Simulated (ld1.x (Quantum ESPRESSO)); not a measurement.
## Logarithmic derivatives: O (Z = 8), TM

| Item | Value |
| --- | --- |
| Element | oxygen (O) |
| Generator | ld1.x (Quantum ESPRESSO) 7.5 |
| Type | norm-conserving Troullier–Martins (Kleinman–Bylander form) |
| Functional | revPBE |
| Relativity | non-relativistic |
| Frozen core | [He] |
| Valence charge | 6 |
| Reference configuration | 2s2 2p3 (charge +1) |
| Partial waves | 2s (bound): rc 0.90 bohr; 2p (bound): rc 1.90 bohr; 3d channel at 0.15 Ry: rc 1.85 bohr |
| Local potential | all-electron potential smoothed inside 0.75 bohr (lloc = -2) |
| Core correction | a·sin(br)/r model core inside 0.85 bohr |

The phase is arctan(r·u′/u) with u = r·R(r), unwrapped; energies in Ry, scanned from -5 to 5 Ry. A pole is an energy at which the radial function vanishes at the test radius. The pseudo phase is shifted by a multiple of π to meet the all-electron one at the reference energy, and phase errors are pseudo minus all-electron; the curves can meet again beyond the range given. Levels narrower than the energy grid can be missing from the lists of poles.

```
channel  radius (bohr)  reference energy (Ry)  poles, all-electron  poles, pseudo  unbroken range about the reference energy with phases within 0.05 rad  phase error 1 Ry above the reference energy (rad)
      s           2.04                  -2.92                -2.55          -2.55                                                        the whole range                                             -0.000
      p           2.04                  -1.79                -1.39          -1.39                                                              below 0.8                                             +0.006
      d           2.04                   0.15                 4.13           4.17                                                        the whole range                                             +0.001
```

Phases in the p channel:

```tsv
E (Ry)	all-electron	pseudo
-5.00	1.319	1.319
-4.74	1.308	1.309
-4.48	1.297	1.297
-4.22	1.283	1.284
-3.96	1.267	1.268
-3.70	1.247	1.248
-3.44	1.221	1.222
-3.18	1.187	1.188
-2.92	1.136	1.138
-2.66	1.054	1.056
-2.40	0.886	0.890
-2.14	0.398	0.404
-1.88	-0.826	-0.825
-1.62	-1.395	-1.395
-1.36	-1.586	-1.584
-1.10	-1.683	-1.679
-0.84	-1.748	-1.743
-0.58	-1.800	-1.793
-0.32	-1.848	-1.838
-0.06	-1.897	-1.882
0.20	-1.951	-1.930
0.46	-2.015	-1.985
0.72	-2.095	-2.051
0.98	-2.203	-2.134
1.24	-2.353	-2.244
1.50	-2.572	-2.397
1.76	-2.888	-2.613
2.02	-3.284	-2.910
2.28	-3.663	-3.269
2.54	-3.947	-3.615
2.80	-4.141	-3.887
3.06	-4.274	-4.080
3.32	-4.368	-4.216
3.58	-4.437	-4.314
3.84	-4.491	-4.387
4.10	-4.534	-4.443
4.36	-4.568	-4.488
4.62	-4.598	-4.525
4.88	-4.623	-4.555
```

Run time: the calculation behind this took 0.86 s on one thread (processor not recorded).
